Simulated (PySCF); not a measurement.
Isomers of C4HF5. Computed with TDDFT B3LYP/def2-SVPD, vertical, gas phase, core orbitals frozen in the response in PySCF 2.14.0, density-fitted response routines. Geometries: GFN2-xTB; one conformer of each isolated species. Triplets are in the Tamm–Dancoff approximation.

Question: Rank by computed S1–T1 gap, lowest first.
A. `FC1=C(F)C(F)(F)[C@@H]1F`
B. `C#CC(F)(F)C(F)(F)F`
C. `FC1=C[C@@]1(F)C(F)(F)F`
D. `FC(F)(F)C1=CC1(F)F`
E. `F/C(C(F)=C(F)F)=C/F`

Answer: D (0.79 eV), B (1.17 eV), C (1.87 eV), E (2.18 eV), A (2.33 eV).

| SMILES | S1−T1 (eV) | S1 (eV) | T1 (eV) | S1 mainly | T1 mainly | f(S1) |
| --- | --- | --- | --- | --- | --- | --- |
| FC(F)(F)C1=CC1(F)F | 0.79 | 5.58 | 4.80 | H→L (100%) | H-1→L (96%) | 0.001 |
| C#CC(F)(F)C(F)(F)F | 1.17 | 6.43 | 5.26 | H→L (82%) | H-1→L (57%) | 0.000 |
| FC1=C[C@@]1(F)C(F)(F)F | 1.87 | 6.99 | 5.11 | H-1→L (85%) | H→L (95%) | 0.005 |
| F/C=C(/F)C(F)=C(F)F | 2.18 | 5.48 | 3.30 | H→L (87%) | H→L (96%) | 0.266 |
| FC1=C(F)C(F)(F)[C@@H]1F | 2.33 | 7.09 | 4.76 | H→L+1 (68%) | H→L (96%) | 0.026 |

H and L stand for HOMO and LUMO. For `FC(F)(F)C1=CC1(F)F`, `C#CC(F)(F)C(F)(F)F`, `FC1=C[C@@]1(F)C(F)(F)F` and `FC1=C(F)C(F)(F)[C@@H]1F` the leading configurations of S1 and T1 differ. Singlets come from full response and triplets from the Tamm–Dancoff approximation.

Time and hardware: 5 timed runs behind this (TDDFT B3LYP/def2-SVPD; inputs of 10 atoms) needed 33 to 75 s of wall time each (median 34 s), on one thread of Arm Neoverse N1 or Arm Neoverse V2 (where recorded). Some hosts were shared with other jobs.
